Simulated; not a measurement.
N-butylpyridinium salts: BLYP-D4/def2-TZVP single points on relaxed structures, gas phase. Core potentials for I, Sb, no spin–orbit coupling. Binding counts from free atoms in the multiplicity of their measured ground term, without zero-point energy. The structures are stationary points that may keep the symmetry of their start.

| species | atoms | state | geometry | HOMO (eV) | LUMO (eV) | gap (eV) | binding per atom (eV) | point group (within 0.1 Å) |
| --- | --- | --- | --- | --- | --- | --- | --- | --- |
| N-butylpyridinium chloride (C9H14ClN) | 25 | singlet | PBE-D4/def2-SVP | -4.93 | -1.98 | 2.95 | 4.37 | – |
| N-butylpyridinium iodide (C9H14IN) | 25 | singlet | PBE0-D4/def2-SVP | -4.46 | -2.58 | 1.88 | 4.34 | – |
| N-butylpyridinium hexafluoroantimonate (C9H14F6NSb) | 31 | singlet | PBE-D4/def2-SVP | -7.89 | -3.88 | 4.01 | 4.31 | – |

The gap (eV) runs from 1.88 (N-butylpyridinium iodide) to 4.01 (N-butylpyridinium hexafluoroantimonate).

Cost: 11 of the runs behind this (inputs of 25 to 31 atoms) took 5.5 s to 2.7 min of wall time each (median 19 s), on 2 to 4 threads of various AMD EPYC and Arm Neoverse processors, plus one NVIDIA H100 GPU for 3 of the runs. The hosts and some GPUs were shared with other jobs. The program was a development build.
